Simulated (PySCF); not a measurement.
BCl3H2O, neutral, multiplicity 1. Atoms are numbered in the order given.

```xyz
7

B     -0.0607    -0.0364     0.0000
Cl     0.4163     0.8293     1.5293
Cl     0.2243    -1.8040     0.0000
Cl     0.4163     0.8293    -1.5293
O     -1.7235     0.1592     0.0000
H     -1.9372     0.6905    -0.7875
H     -1.9372     0.6905     0.7875
```
Charge 0, spin multiplicity 1.

The structure is a stationary point at ωB97X-D3(BJ)/def2-SVP. The structure was generated by enumeration; whether it is a known compound was not checked.

These are PySCF with PBE/def2-TZVP values and carry that method's errors.

Isolated molecule, no solvent.

Computed frontier levels, gap, dipole moment and polarisability:
```
Property                                                                                                         Value
---------------------------------------------------------------------------------------------  -----------------------
highest occupied level                                                                                        -6.93 eV
lowest empty level                                                                                            -1.37 eV
orbital gap                                                                                                    5.56 eV
dipole moment                                                                                                0.946 e·Å
quadrupole, principal values (traceless, Buckingham form, about the centre of nuclear charge)  -7.81, -3.99, 11.81 D·Å
mean static polarisability                                                                        58.3 bohr³ (8.65 Å³)
polarisability, principal values                                                                51.8, 61.4, 61.9 bohr³
```
